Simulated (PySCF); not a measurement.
# Two-component Hartree-Fock for No⁶⁹⁺ (nobelium, charge +69)

Start: [Ar] 3d10 4s2 4p3; 4p1/2 filled at m_j = -1/2, +1/2; 4p3/2 filled at m_j = +3/2. Calculated with PySCF 2.14 in an uncontracted even-tempered set (15 s from 14 bohr⁻², ratio 2.8; 14 p from 18 bohr⁻², ratio 2.8; 8 d from 32 bohr⁻², ratio 2.8; 4 f from 75 bohr⁻², ratio 3): generalised Hartree-Fock with the X2C-1e Hamiltonian and a Gaussian nucleus; one run each with spin-orbit coupling (SO) switched off, then screened by Boettger's factors.

```
spinor shell  electrons  ε, spin-free (eV)  ε, screened SO (eV)  weight of nominal j (screened SO)  rms radius, screened SO (bohr)
       1s1/2          2          -154866.3            -154694.9                              1.000                          0.0129
       2s1/2          2           -34010.0             -33949.7                              1.000                          0.0524
       2p1/2          2           -28105.4             -33005.2                              1.000                          0.0434
       2p3/2          4           -28105.4             -26503.2                              1.000                          0.0543
       3s1/2          2           -12082.4             -12058.0                              1.000                           0.133
       3p1/2          2           -10440.8             -11645.7                              1.000                           0.125
       3p3/2          4           -10440.8             -10023.5                              1.000                           0.145
       3d3/2          4            -9245.0              -9419.5                              1.000                           0.125
       4s1/2          2            -5817.9              -5809.8                              1.000                           0.277
       4p1/2          2            -5255.8              -5645.6                              1.000                           0.267
       4p3/2          1            -5255.8              -5102.3                              1.000                           0.289
```

Question: Where does 3d5/2 lie, and what is the 3d spin-orbit splitting (screened SO)?

Answer: At -9107.5 eV, 311.97 eV above 3d3/2.

```tsv
quantity	spin-free	screened SO
E (hartree)	-32177.71809	-32371.24138
M_J	3/2	3/2
⟨J²⟩	3.750	3.750
⟨L²⟩	0.000	2.836
⟨S²⟩	3.750	1.651
```

Each row is a mean over spinors that exchange with the open shell spreads, by up to 20.124 eV (4s1/2).

Breit and QED terms are absent; they matter most for the inner s and p1/2 levels.

Densities and radii are taken from the X2C orbitals without a picture-change correction, which distorts them close to the nucleus.

Without spin-orbit coupling the j labels of p, d and f shells carry no meaning; the spin-free column gives the mean over the occupied spinors of each nl shell.

Run times: of two timed runs behind this, the shorter took 7.3 s of wall time and the longer 11 s, on one thread of Intel Xeon 6975P-C. The hosts were shared with other jobs. Work shared with other runs, such as the integrals, isn't counted.
